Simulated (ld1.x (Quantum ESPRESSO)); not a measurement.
actinium (Ac): one change to a TM potential, before and after

actinium (Ac), norm-conserving Troullier–Martins (Kleinman–Bylander form), made with ld1.x (Quantum ESPRESSO) 7.5 (LDA (PZ), scalar-relativistic). Core [Rn], reference 5f0 6d1 7s0 7p0 (charge +2). Waves: 7s (bound, empty): rc 3.00 bohr; 7p (bound, empty): rc 4.20 bohr; 6d (bound): rc 3.35 bohr; 5f (bound, empty): rc 1.40 bohr. Local part: the f channel. Core correction: a·sin(br)/r model core inside 1.30 bohr.

All-electron outer shells of the reference configuration (LDA (PZ), scalar-relativistic, ld1.x):

```
shell  level (eV)  outermost node (bohr)  outermost maximum (bohr)
   6s      -53.41                   0.83                      1.45
   6p      -32.69                   0.95                      1.75
   7s      -14.16                   1.87                      3.40
   6d      -13.56                   1.17                      2.49
   5f      -12.38                   0.47                      1.25
   7p       -9.68                   2.31                      4.31
```

Change: wave 5f (bound): rc 1.40 bohr becomes 5f (bound): rc 2.00 bohr.

Cutoffs: the cutoffs (Ry, on a coarse ladder) from which the occupation-weighted sum of valence levels, in a spherical-Bessel basis at the reference potential, stays within 10 and 1 mRy of its value at 400 Ry; they do not see the model core or the augmentation charge, which bear on the density cutoff. Errors are all-electron minus pseudo energies relative to the spin-unpolarised reference configuration.

Problem. How do hardness, ghosts and transferability respond?

Solution. Both files are so soft that the ladder of cutoffs tells neither apart; both files keep a bound ghost (d, p, s); the number of tests that count goes from 9 to 4; of the 4 tests that both files solve, the error grows in 1 and shrinks in 0 by more than 15 % and 0.3 meV (median size 21.9 → 23.3 meV); the range in which the d phases agree narrows (upper end 2.7 → -0.5); the range in which the f phases agree narrows (upper end at the end of the scan → 1.7).

| quantity | base | changed |
| --- | --- | --- |
| cutoff, loose | 8 Ry | 8 Ry |
| cutoff, tight | 8 Ry | 8 Ry |
| bound ghosts | s, p, d | s, p, d |
| tests counted (converged, no solver errors) | 9 of 9 | 4 of 9 |
| error for 5f0 6d1 7s1 7p0, meV [ΔE -11.53 eV] | -17 | -17 |
| error for 5f0 6d1 7s1.5 7p0, meV [ΔE -15.36 eV] | -27 | -29 |
| error for 5f0 6d1 7s0 7p0 (spin-polarised), meV [ΔE -0.13 eV] | -1.8 | -1.6 |
| error for 5f0 6d1 7s2 7p0 (spin-polarised), meV [ΔE -18.07 eV] | -32 | -9608 |
| s: phases at 4.56 bohr within 0.05 rad from the reference energy up to (Ry; the scan ends near 5) | -0.1 | 0.1 |
| p: phases at 4.56 bohr within 0.05 rad from the reference energy up to (Ry; the scan ends near 5) | 0.4 | 0.9 |
| d: phases at 4.56 bohr within 0.05 rad from the reference energy up to (Ry; the scan ends near 5) | 2.7 | -0.5 |
| f: phases at 4.56 bohr within 0.05 rad from the reference energy up to (Ry; the scan ends near 5) | to the end of the scan | 1.7 |

Base: The cutoffs count occupied waves only; the empty 5f level needs 80 Ry at the loose tolerance. These tests converged, but a pseudo level misses the all-electron one widely, so the file describes the atom poorly there or has found another state: 5f0 6d0 7s2 7p1: 7s by 2.0 eV (a node warning on the way); 5f0 6d1 7s1 7p1: 6d by 2.0 eV. Changed file: The cutoffs count occupied waves only; the empty 5f level needs 60 Ry at the loose tolerance. Tests not counted: 5f0 6d1 7s2 7p0 (pseudo-atom not self-consistent, printed error -14.9 eV); 5f0 6d0 7s2 7p1 (solver errors, printed error +457 meV); 5f0 6d2 7s0 7p0 (solver errors, printed error -11.3 eV); 5f0 6d1 7s1 7p1 (solver errors, printed error -831 meV); 5f0 6d1.5 7s1.5 7p0 (solver errors, printed error -16.0 eV). A true bound ghost makes a file unfit for plane-wave use even where its test errors are small: the radial tests pick states by their node count and pass the ghost by. Where a test does run into it, the solver fails or the error is huge.

Of two timed runs behind this, the shorter needed 3 s of wall time and the longer 4.3 s, on one thread (processor not recorded).
